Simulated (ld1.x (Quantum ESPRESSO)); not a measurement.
**Logarithmic derivatives: uranium (U), TM**

ld1.x (Quantum ESPRESSO) 7.5 input, shortened:

```
&input
   title='U', zed=92., rel=2, dft='PBE', iswitch=3,
   config='[Rn] 5f3 6d1 7s2 7p0', rel_dist='average'
 /
 &inputp
   pseudotype=2, tm=.true., lloc=3,
   nlcc=.false.
 /
4
7S  1  0   2.00   0.00  2.65  2.65  0.0
6P  2  1   6.00   0.00  1.80  1.80  0.0
6D  3  2   1.00   0.00  4.00  4.00  0.0
5F  4  3   3.00   0.00  1.60  1.60  0.0
 &test
   configts(1)='5f3 6p6 6d1 7s2 7p0'
 /
```

Open shells are filled in proportion to 2j + 1 (rel_dist='average').

The phase is arctan(r·u′/u) with u = r·R(r), unwrapped; energies in Ry, scanned from -4 to 5 Ry. A pole is an energy at which the radial function vanishes at the test radius. The pseudo phase is shifted by a multiple of π to meet the all-electron one at the reference energy, and phase errors are pseudo minus all-electron; the curves can meet again beyond the range given. Levels narrower than the energy grid can be missing from the lists of poles.

```
channel  radius (bohr)  reference energy (Ry)  poles, all-electron      poles, pseudo  unbroken range about the reference energy with phases within 0.05 rad  phase error 1 Ry above the reference energy (rad)
      s           4.36                  -0.31           0.26, 3.51         0.24, 2.28                                                            -3.5 to 0.9                                             -0.025
   p1/2           4.36                  -2.20    -2.18, 0.81, 4.23  -2.18, 0.82, 4.23                                                              below 2.2                                             +0.000
   p3/2           4.36                  -1.55    -1.53, 1.17, 4.82  -1.53, 1.16, 4.67                                                              below 2.4                                             -0.000
   d3/2           4.36                  -0.19           0.01, 2.40         0.01, 2.46                                                              below 0.8                                             +0.041
   d5/2           4.36                  -0.16           0.07, 2.50         0.08, 2.54                                                            -1.4 to 1.0                                             +0.019
   f5/2           4.36                  -0.27    -0.26, 1.69, 4.60  -0.22, 1.71, 4.68                                       not even at the reference energy                                             +0.062
   f7/2           4.36                  -0.21    -0.19, 1.72, 4.64  -0.22, 1.71, 4.68                                       not even at the reference energy                                             -0.030
```

An occupied level of the Bessel-basis test differs from the generator's by 0.07 Ry, so cutoffs and ghosts were not judged. The potential misses its own reference levels by up to 0.5 eV.

Phases in the f5/2 channel:

```tsv
E (Ry)	all-electron	pseudo
-4.00	1.460	1.460
-3.76	1.456	1.456
-3.52	1.453	1.453
-3.28	1.449	1.449
-3.04	1.444	1.444
-2.80	1.440	1.440
-2.56	1.434	1.434
-2.32	1.428	1.428
-2.08	1.421	1.421
-1.84	1.412	1.412
-1.60	1.403	1.403
-1.36	1.391	1.391
-1.12	1.375	1.375
-0.88	1.355	1.356
-0.64	1.326	1.327
-0.40	1.257	1.266
-0.16	-1.814	-1.779
0.08	-1.926	-1.917
0.32	-2.084	-2.072
0.56	-2.517	-2.484
0.80	-3.726	-3.674
1.04	-4.363	-4.346
1.28	-4.565	-4.557
1.52	-4.664	-4.658
1.76	-4.731	-4.725
2.00	-4.789	-4.781
2.24	-4.854	-4.843
2.48	-4.952	-4.932
2.72	-5.180	-5.119
2.96	-6.185	-5.862
3.20	-7.360	-7.250
3.44	-7.617	-7.584
3.68	-7.715	-7.699
3.92	-7.770	-7.758
4.16	-7.806	-7.797
4.40	-7.834	-7.826
4.64	-7.858	-7.850
4.88	-7.880	-7.872
```

Timing: the run behind this took 3.1 s on one thread (processor not recorded).
